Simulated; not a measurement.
Reaction (ligand exchange at the Si–O bond): `[SiH3][O][Al]([SH])[Cl]` + `OC(F)(F)F` → `FC(F)(F)O[SiH3]` + `[OH][Al]([SH])[Cl]`

Program: an electronic-structure code. Geometries: PBE0-D4/def2-TZVP. ΔE: electronic, gas phase. CCSD(T)/CBS is the MP2 limit (def2-TZVPP, def2-QZVPP) plus CCSD(T) − MP2 in def2-TZVPP, frozen cores. DFT in def2-TZVPP. B3LYP here is the variant with VWN-RPA as its local correlation; programs differ in this. HSE06 is defined as in plane-wave codes. Each species was taken in one conformer, which may not be the lowest.

| level | ΔE (kJ/mol) | difference from CCSD(T)/CBS |
| --- | --- | --- |
| LDA (SPW92) | 18.9 | -4.3 |
| revPBE-D4 | 19.6 | -3.6 |
| BLYP-D4 | 20.5 | -2.7 |
| r2SCAN-D4 | 22.8 | -0.4 |
| B97M-V | 26.3 | 3.1 |
| PBE0-D4 | 24.3 | 1.1 |
| B3LYP-D4 | 23.6 | 0.4 |
| r2SCANh-D4 | 23.9 | 0.7 |
| r2SCAN0-D4 | 25.4 | 2.2 |
| HSE06-D4 | 24.5 | 1.3 |
| BHLYP-D4 | 27.9 | 4.7 |
| CAM-B3LYP-D4 | 24.0 | 0.8 |
| ωB97M-V | 21.8 | -1.4 |
| B2PLYP | 24.0 | 0.8 |
| PBE-QIDH | 25.7 | 2.5 |
| PBE | 20.4 | -2.8 |
| revPBE | 21.7 | -1.5 |
| BLYP | 21.1 | -2.1 |
| PBE0 | 24.0 | 0.8 |
| B3LYP | 23.6 | 0.4 |
| r2SCANh | 23.6 | 0.4 |
| r2SCAN0 | 25.0 | 1.8 |
| HSE06 | 24.1 | 0.9 |
| BHLYP | 26.7 | 3.5 |
| LC-ωPBE | 23.2 | 0.0 |
| RPA@PBE/def2-TZVPP | 23.9 | 0.7 |
| HF/def2-SVP | 38.9 | 15.7 |
| MP2/def2-SVP | 30.5 | 7.3 |
| CCSD/def2-SVP | 31.9 | 8.7 |
| CCSD(T)/def2-SVP | 31.0 | 7.8 |
| HF/def2-TZVPP | 32.2 | 9.0 |
| SCS-MP2/def2-TZVPP | 25.3 | 2.1 |
| CCSD/def2-TZVPP | 26.1 | 2.9 |
| CCSD(T)/def2-TZVPP | 24.9 | 1.7 |
| HF/def2-QZVPP | 32.6 | 9.4 |
| MP2/def2-QZVPP | 23.2 | 0.0 |
| SCS-MP2/def2-QZVPP | 24.6 | 1.4 |
| HF/CBS(def2) | 32.7 | 9.5 |
| MP2/CBS(def2) | 22.4 | -0.8 |
| CCSD/CBS(def2) | 24.4 | 1.2 |
| CCSD(T)/CBS | 23.2 | 0 |

Largest T1 diagnostic among the species: 0.012.

Leaving LDA and LC-ωPBE aside and taking each functional with its dispersion term where it has one, the values spread over 8.3 kJ/mol, from revPBE-D4 to BHLYP-D4. From PBE to PBE0 (25 % exact exchange), in def2-TZVPP and without D4, ΔE moves by +3.6 kJ/mol.

CCSD(T)/CBS has its own doubt, a few kJ/mol and more with outer-core shells, so smaller differences from it don't rank the levels.

Wall-clock times of runs on species here (6 to 9 atoms): revPBE-D4/def2-TZVPP single point (4 runs), 0.85 to 1.8 s each on 2 to 4 threads; BLYP-D4/def2-TZVPP single point (4 runs), 0.85 s to 2.4 min each on 2 to 4 threads; HSE06-D4/def2-TZVPP single point, 3 s on 2 threads; r2SCAN0-D4/def2-TZVPP single point (4 runs), 2 to 4.9 s each on 2 to 4 threads; MP2/def2-QZVPP single point (4 runs), 6 to 19 s each on 2 to 4 threads; PBE0-D4/def2-TZVP vibrational analysis (4 runs), 50 s to 2.3 min each on 2 to 4 threads. They ran on AMD EPYC 9R45 or Arm Neoverse V1 (where recorded). Some hosts were shared, so the times are rough. The program was a development build.
